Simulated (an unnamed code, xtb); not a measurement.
# C5H7BO: which of two structures lies lower

Structure X is a singlet given by its coordinates and structure Y is a singlet given by its coordinates. Both are isolated molecules in the gas phase, relaxed with r2SCAN-D4/def2-SVP.

X (Å):

```xyz
14

C    -0.6113   -1.4295    1.1409
C    -0.4837   -2.0876    2.3269
C    -1.9399   -1.0052    0.7854
C    -2.2337   -0.4671   -0.4474
C    -1.2163   -0.3764   -1.4389
B     0.5951   -1.0502    0.1417
O    -0.0057   -0.6580   -1.2580
H     1.3942   -1.9456   -0.0784
H     1.1706   -0.0237    0.4975
H     0.4784   -2.4989    2.6509
H    -1.3351   -2.2222    3.0068
H    -2.7600   -1.1588    1.5021
H    -3.2497   -0.1769   -0.7248
H    -1.4816   -0.0576   -2.4620
```

Close contacts (Å): C1–C2 1.36, C1–C3 1.44, C1–B6 1.61, C3–C4 1.38, C4–C5 1.42, C5–O7 1.26, B6–O7 1.57, C2–H10 1.10, C2–H11 1.10, C3–H12 1.10, C4–H13 1.09, C5–H14 1.10, B6–H8 1.22, B6–H9 1.23.

Y (Å):

```json
{"atom": "C", "x (Å)": "0.8629", "y (Å)": "-1.1735", "z (Å)": "0.8793"}
{"atom": "C", "x (Å)": "-0.1144", "y (Å)": "-0.8227", "z (Å)": "-0.0405"}
{"atom": "C", "x (Å)": "-0.1126", "y (Å)": "-1.0399", "z (Å)": "-1.4865"}
{"atom": "C", "x (Å)": "-1.0772", "y (Å)": "-0.6876", "z (Å)": "-2.3530"}
{"atom": "C", "x (Å)": "-1.1567", "y (Å)": "-0.1898", "z (Å)": "0.7104"}
{"atom": "B", "x (Å)": "0.4026", "y (Å)": "-0.7315", "z (Å)": "2.3045"}
{"atom": "O", "x (Å)": "-0.9662", "y (Å)": "-0.0979", "z (Å)": "1.9643"}
{"atom": "H", "x (Å)": "0.2100", "y (Å)": "-1.6403", "z (Å)": "3.1044"}
{"atom": "H", "x (Å)": "1.0931", "y (Å)": "0.1257", "z (Å)": "2.8437"}
{"atom": "H", "x (Å)": "1.7818", "y (Å)": "-1.6799", "z (Å)": "0.5649"}
{"atom": "H", "x (Å)": "0.7827", "y (Å)": "-1.5447", "z (Å)": "-1.8701"}
{"atom": "H", "x (Å)": "-1.9957", "y (Å)": "-0.1811", "z (Å)": "-2.0390"}
{"atom": "H", "x (Å)": "-0.9756", "y (Å)": "-0.8985", "z (Å)": "-3.4206"}
{"atom": "H", "x (Å)": "-2.0957", "y (Å)": "0.2194", "z (Å)": "0.3109"}
```

Close contacts (Å): C1–C2 1.39, C1–B6 1.56, C2–C3 1.46, C2–C5 1.43, C3–C4 1.34, C5–O7 1.27, B6–O7 1.55, C1–H10 1.10, C3–H11 1.10, C4–H12 1.09, C4–H13 1.09, C5–H14 1.10, B6–H8 1.23, B6–H9 1.23.

Problem. Which of the two would you expect CCSD(T)/def2-SVP + ΔMP2/def2-TZVPP electronic energies to favour?

Solution. Structure Y; the calculation gives E(Y) − E(X) = −4.0 kcal/mol.

How the difference moves with the method:

| level | geometry | E(Y) − E(X) (kcal/mol) | departure from the last row (kcal/mol) | job, with rough time for the two |
| --- | --- | --- | --- | --- |
| GFN2-xTB | GFN2-xTB | −5.5 | −1.5 | optimisation |
| HF/STO-3G | GFN2-xTB | −8.3 | −4.2 | single point, 1.4 s |
| r2SCAN-D4/def2-SVP//GFN2-xTB | GFN2-xTB | −4.2 | −0.2 | single point, 9.6 s |
| r2SCAN-D4/def2-SVP | r2SCAN-D4/def2-SVP | −4.3 | −0.3 | optimisation, 2.6 min |
| HF/def2-SVP | r2SCAN-D4/def2-SVP | −3.4 | +0.6 | part of the CCSD(T) run |
| MP2/def2-SVP | r2SCAN-D4/def2-SVP | −3.6 | +0.4 | part of the CCSD(T) run |
| CCSD(T)/def2-SVP | r2SCAN-D4/def2-SVP | −4.0 | 0.0 | single point |
| CCSD(T)/def2-SVP + ΔMP2/def2-TZVPP | r2SCAN-D4/def2-SVP | −4.0 |  | single point, 2.6 min |

The levels shown agree on the order. The largest departure from CCSD(T)/def2-SVP + ΔMP2/def2-TZVPP is that of HF/STO-3G, 4.2 kcal/mol. The last row adds to CCSD(T) the change of the MP2 difference between the two basis sets, here 0.0 kcal/mol.

With thermal terms from frequencies at re-optimised GFN2-xTB minima (ideal gas, soft modes damped towards free rotors, one conformer each, 298.15 K, 1 atm): on the last row, ΔE + ΔZPE = −3.9, ΔH = −3.8, ΔG = −4.1 kcal/mol.

The T1 diagnostic of structures X and Y is large, so the coupled-cluster value is less sure. The correlated steps freeze 7 core orbitals. Codes used: unnamed code, xtb 6.7.1; the last row on 2 threads of Intel(R) Xeon(R) Processor @ 2.50GHz (Skylake/Cascade Lake) on a shared host.
